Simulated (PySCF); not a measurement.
# Identify the compound

Molecular formula: C₇H₁₁FOSi. Simulated spectra:

$^{1}$H NMR (400 MHz, computed): δ 7.22 (m, 1H), 7.10 (m, 1H), 6.17 (d, 1H), 6.08 (br s, 1H), 5.84 (d, 1H), 5.59 (br s, 1H), 4.73 (q, 2H), 0.14 (t, 3H).

$^{13}$C{$^{1}$H} NMR (computed): δ 148.0 (C), 147.8 (CH), 145.2 (CH), 142.3 (CH), 135.6 (CH2), 126.5 (CH), -6.2 (CH3).

- NMR shieldings at PBE0/pcSseg-1/GIAO
- geometry: GFN2-xTB
- program: PySCF
- fast rotation and ring inversion assumed for equivalent nuclei, no relativistic terms, in vacuum, a single conformation

Chemical shifts δ = σref − σ; TMS for $^{1}$H (σref 31.72) and $^{13}$C (σref 186.93), all at this level.

Question: Choose the structure that fits.
A. C=C(C)[C@@H]1C(=C)[C@@H]1O[SiH2]F
B. CC#C/C=C(/CCF)[SiH2]O
C. F[C@@H]1COC[Si@]12C=CCC2
D. C#C[Si@H]1[C@H](F)[C@@H]1OC(C)C
E. CC#C/C=C(\C)O[SiH2]CF
F. C=C(/C=C\O/C=C/F)[SiH2]C

Answer: F. 

1. The formula gives 3 degrees of unsaturation (no ring in the answer).
2. 7 carbon signals for 7 carbons: no two carbons are equivalent.
3. Carbon types of the structure: 1 × C, 4 × CH, 1 × CH2, 1 × CH3, leaving 2 H on heteroatoms.
4. δC 148.0: fully substituted alkene carbon; the olefinic region.
5. δC 147.8, 126.5: β carbon of an enol-ether or enamine type C=C.
6. δC 145.2, 142.3: alkene carbon bearing oxygen; an sp2 carbon further deshielded by the attached heteroatom.
7. δC 135.6: terminal =CH2 carbon; the olefinic region.
8. δH 7.10, 5.84: hydrogen on a β carbon of an enol-ether or enamine type C=C; a vinylic proton, deshielded by the sp2 carbon and the C=C anisotropy.

The others: CC#C/C=C(\C)O[SiH2]CF would give 5 signals for carbon-bound and other non-exchanging H, not 8; F[C@@H]1COC[Si@]12C=CCC2 would give 11 signals for carbon-bound and other non-exchanging H, not 8; CC#C/C=C(/CCF)[SiH2]O would give 5 signals for carbon-bound and other non-exchanging H, not 8; C#C[Si@H]1[C@H](F)[C@@H]1OC(C)C would give 7 signals for carbon-bound and other non-exchanging H, not 8; C=C(C)[C@@H]1C(=C)[C@@H]1O[SiH2]F would give 9 signals for carbon-bound and other non-exchanging H, not 8.

Splittings by $^{19}$F in the carbon and heteronuclear signals aren't shown, as no couplings were computed. Shifts are as computed. Against solution values, carbons near 30 ppm lie about +3 ppm off and those near 130 ppm about +5 ppm. Of 1309 compounds with measured shifts, 239 miss one by over three times the rms of a fit or turn the order of signals round; such compounds aren't used in these exercises. No couplings were computed; multiplicities are counted from neighbouring protons, with m where these are inequivalent, close in shift, in a saturated or five-membered ring or joined by F or P, and br s for small geminal =CH2 splittings.

Cost: 6 timed runs behind this (PBE0/pcSseg-1 NMR shielding; inputs of 21 atoms) needed 52 s to 1.9 min of wall time each (median 96 s), on one thread of various Arm Neoverse and Intel Xeon processors. The hosts were shared, so the times are rough.
